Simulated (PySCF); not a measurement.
C7H11NSi2.
SMILES with atom numbers: `[cH:1]1[cH:2][cH:3][c:4]([SiH:5]2[CH2:6][SiH2:7][CH2:8]2)[n:9][cH:10]1` (hydrogens: H11 on C1; H12 on C2; H13 on C3; H14 on Si5; H15, H16 on C6; H17, H18 on Si7; H19, H20 on C8; H21 on C10)

Theory: PySCF, PBE0-D3(BJ)/def2-SVP geometry optimisation, gas phase.

Problem. Give the optimised bond lengths and angles.

Solution. 
```csv
bond,length (bohr)
C1–C2,2.628
C2–C3,2.634
C3–C4,2.645
C4–Si5,3.572
"Si5–C6, Si5–C8",3.594
"C6–Si7, Si7–C8",3.598
C4–N9,2.540
N9–C10,2.508
C1–C10,2.640
C1–H11,2.064
C2–H12,2.066
C3–H13,2.065
Si5–H14,2.826
"C6–H15, C8–H20",2.084
"C6–H16, C8–H19",2.077
Si7–H17,2.829
Si7–H18,2.827
C10–H21,2.072
```

Bonds in one row agree within 0.02 bohr and their mean is given. A selection of angles:
```csv
angle,degrees
C2–C1–C10,118.3
C1–C2–C3,118.6
C2–C3–C4,119.2
C3–C4–Si5,124.9
C3–C4–N9,121.8
Si5–C4–N9,113.4
C4–Si5–C6,112.0
C4–Si5–C8,109.7
C6–Si5–C8,90.9
Si5–C6–Si7,86.9
C6–Si7–C8,90.7
C4–N9–C10,118.8
C1–C10–N9,123.4
```

Dihedral angles: C3–C4–Si5–C6 -13° (synperiplanar); C4–Si5–C6–Si7 -96° (anticlinal); Si5–C6–Si7–C8 -16° (synperiplanar); C6–Si7–C8–Si5 16° (synperiplanar); C4–Si5–C8–Si7 98° (anticlinal). The mirror-image conformer, all signs reversed, is as good.

Of the pairs four or more bonds apart, H13···H16 is among the closest relative to their van der Waals radii: 2.41 Å, 100 % of the sum of Bondi's values. The 6-membered ring C1–C2–C3–C4–N9–C10 has internal angles of 118.3° to 123.4° (sum 720°, against 720° for a flat polygon); it is planar, 0.00 Å rms from its mean plane, widest ring torsion 0°. Si7 (SiH2 silicon) has angles from 90.7° to 116.1°. Si5 (SiH silicon) has angles from 90.9° to 116.9°. The 4-membered ring Si5–C6–Si7–C8 has internal angles of 86.9° to 90.9°; it is puckered, 0.13 Å rms from its mean plane, widest ring torsion 16°.

Point group: C1 (no symmetry element, even within 0.4 Å). PBE0-D3(BJ)/def2-SVP frequencies: not computed here. The numbers are those of one conformer.

Hardware: an Arm Neoverse V2 with one thread, shared host with 96 logical CPUs at a one-minute load of 65. Cost: 12 min wall, 1.2 GiB resident at most. That covers the optimisation of the geometry.
